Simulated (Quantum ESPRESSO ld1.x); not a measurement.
No69+, 33 electrons, occupied as [Ar] 3d10 4s2 4p3.

All-electron calculation, Dirac Kohn-Sham, PBE, spin-unpolarised, spherical densities, point nucleus; open shells are shared between the two j in proportion to 2j + 1. Program: ld1.x of Quantum ESPRESSO 7.5.

Energy parts (Ry):
part                      energy
total                  -64909.23
kinetic                 88048.28
electron-nucleus      -162026.52
Hartree                  9866.66
exchange-correlation     -797.65

Orbitals (lengths in bohr, moments of r in powers of bohr; <r^-3> diverges for s and p1/2; r(90%) holds 90 % of the orbital's charge):
orbital  occ.  eigenvalue (Ry)  <r^-3>  r(90%)  <1/r>       <r^4>  small-component weight
1s1/2       2         -11362.8       -  0.0217  151.4   1.095e-07                1.64e-01
2s1/2       2         -2477.94       -  0.0761  39.30  0.00001392                3.96e-02
2p1/2       2         -2407.63       -  0.0653  39.05   7.695e-06                3.97e-02
2p3/2       4         -1928.13   52000  0.0807  25.76  0.00001773                3.19e-02
3s1/2       2         -875.744       -   0.182  14.30   0.0004642                1.42e-02
3p1/2       2         -845.329       -   0.174  14.14   0.0003835                1.41e-02
3p3/2       4         -727.349   14180   0.201  10.61   0.0006795                1.19e-02
3d3/2       4         -684.019    2554   0.178  10.48   0.0004080                1.17e-02
3d5/2       6         -661.362    1841   0.185  9.854   0.0004756                1.12e-02
4s1/2       2         -428.267       -   0.348  6.821    0.006421                6.55e-03
4p1/2       1         -414.771       -   0.344  6.721    0.006075                6.46e-03
4p3/2       2         -373.322    5242   0.381  5.471    0.009216                5.73e-03
4d3/2       0         -354.443   959.9   0.369  5.352    0.007841                5.54e-03
4d5/2       0         -346.283   678.4   0.378  5.126    0.008680                5.38e-03
5s1/2       0         -253.226       -   0.571  3.959     0.04824                3.74e-03

The highest occupied level is 4p3/2 at -5079.3 eV. For comparison, the ionisation energy in NIST's Atomic Spectra Database is 5110 eV (theoretical). In exact Kohn-Sham theory the highest level is minus the ionisation energy, but local and semilocal functionals leave it too shallow, through self-interaction and a potential that decays too fast; potentials with the right tail come closer. Summed over all electrons, <r^2> = 0.6972 bohr^2, which gives a Langevin (diamagnetic) susceptibility term of -0.552 x 10^-6 cm^3/mol.

Run on one thread of a shared host, so times are rough (Intel(R) Xeon(R) Processor @ 2.60GHz): 0.68 s of CPU time, 0.71 s wall, 19 iterations on 2155 mesh points.

Beside tabulated values, note that spin-unpolarised runs miss the spin-polarisation part of the exchange energy of open shells.
